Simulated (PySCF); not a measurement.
A mixed set of molecules.

All values: CAM-B3LYP/def2-SVPD (PySCF) at PBE0-D3(BJ)/def2-SVP geometries, gas phase, one conformer each. Core orbitals are frozen in the response; Δα² is half the sum of the squared differences of the principal polarisabilities. Atoms past krypton carry effective core potentials. The calculation is non-relativistic apart from the core potentials, for selenium and bromine too.

(1) Rank by polarisability anisotropy Δα, highest first.
A. `[SiH3]/C=C\[SiH3]`
B. `[CH2:1]=[CH:2][c:3]1[cH:4][cH:5][c:6]2[cH:7][cH:8][cH:9][cH:10][c:11]2[cH:12]1` with C1–C2–C3–C4 5° (2-vinylnaphthalene)
C. W(OCMe2)(CO)5 (`CC(C)=[O]->[W](<-[C-]#[O+])(<-[C-]#[O+])(<-[C-]#[O+])(<-[C-]#[O+])<-[C-]#[O+]`)
D. `[O:1]=[CH:2][c:3]1[cH:4][p:5][cH:6][cH:7][c:8]1[F:9]` with O1–C2–C3–C4 0°
E. `Br` (HBr)
F. SeF2Me2 (`C[Se](C)(F)F`)

(2) Rank by HOMO–LUMO gap, highest first.
A. `O=Cc1cpccc1F` (C6H4FOP)
B. `C[Se](C)(F)F` (C2H6F2Se)
C. `[SiH3]/C=C\[SiH3]` (C2H8Si2)
D. `C=N[SiH2]N(C)C` (C3H10N2Si)
E. `Br` (HBr)
F. `CC(C)=[O]->[W](<-[C-]#[O+])(<-[C-]#[O+])(<-[C-]#[O+])(<-[C-]#[O+])<-[C-]#[O+]` (C8H6O6W)

(3) Rank by mean static polarisability, highest first.
A. `CC(C)=[O]->[W](<-[C-]#[O+])(<-[C-]#[O+])(<-[C-]#[O+])(<-[C-]#[O+])<-[C-]#[O+]` (C8H6O6W)
B. `C=Cc1ccc2ccccc2c1` (C12H10)
C. `[SiH3]/C=C\[SiH3]` (C2H8Si2)
D. `O=CC1=C(F)C=CP=C1` (C6H4FOP)
E. `Br` (HBr)
F. `C[Se](C)(F)F` (C2H6F2Se)

## Answers

(1) B (21.65 Å³), D (9.40 Å³), A (4.95 Å³), C (3.14 Å³), F (1.48 Å³), E (0.28 Å³).

(2) E (10.58 eV), B (10.41 eV), C (9.24 eV), D (8.03 eV), A (7.17 eV), F (6.19 eV).

(3) A (26.04 Å³), B (22.50 Å³), D (14.43 Å³), C (12.08 Å³), F (8.47 Å³), E (3.56 Å³).

All values together:

```csv
SMILES,formula,μ (D),HOMO (eV),LUMO (eV),α (Å³),Δα (Å³),electrons,α per electron (Å³),ΔSCF removal energy (eV)
C[Se](C)(F)F,C2H6F2Se,1.91,-9.87,0.54,8.47,1.48,70,0.121,–
[SiH3]/C=C\[SiH3],C2H8Si2,0.77,-9.26,-0.02,12.08,4.95,48,0.252,10.00
C=N[SiH2]N(C)C,C3H10N2Si,0.98,-7.66,0.36,12.04,3.98,56,0.215,–
C=Cc1ccc2ccccc2c1,C12H10,0.23,-7.31,-0.42,22.50,21.65,82,0.274,–
CC(C)=[O]->[W](<-[C-]#[O+])(<-[C-]#[O+])(<-[C-]#[O+])(<-[C-]#[O+])<-[C-]#[O+],C8H6O6W,8.11,-7.14,-0.95,26.04,3.14,176,0.148,–
O=Cc1cpccc1F,C6H4FOP,3.20,-8.64,-1.48,14.43,9.40,72,0.200,9.37
Br,HBr,0.89,-10.16,0.42,3.56,0.28,36,0.099,11.86
```

Conformers: `[CH2:1]=[N:2][SiH2:3][N:4]([CH3:5])[CH3:6]` with C1–N2–Si3–N4 -130°, N2–Si3–N4–C5 -49°; `[CH2:1]=[CH:2][c:3]1[cH:4][cH:5][c:6]2[cH:7][cH:8][cH:9][cH:10][c:11]2[cH:12]1` with C1–C2–C3–C4 5°; `CC(C)=[O]->[W](<-[C-]#[O+])(<-[C-]#[O+])(<-[C-]#[O+])(<-[C-]#[O+])<-[C-]#[O+]` (singlet state); `[O:1]=[CH:2][c:3]1[cH:4][p:5][cH:6][cH:7][c:8]1[F:9]` with O1–C2–C3–C4 0°.

A dash marks a removal energy that wasn't run or isn't settled.

**Question.** How closely does the mean polarisability follow the number of electrons in this set?

**Answer.** The correlation coefficient is 0.83; α per electron runs from 0.099 to 0.274 Å³.

Cost: 7 timed runs behind this (TDDFT CAM-B3LYP/def2-SVPD; inputs of 2 to 22 atoms) needed 1.9 s to 3.9 min of wall time each (median 70 s), on 1 to 2 threads of various AMD EPYC, Arm Neoverse and Intel Xeon processors (where recorded). Some hosts were shared with other jobs, which can slow a run.
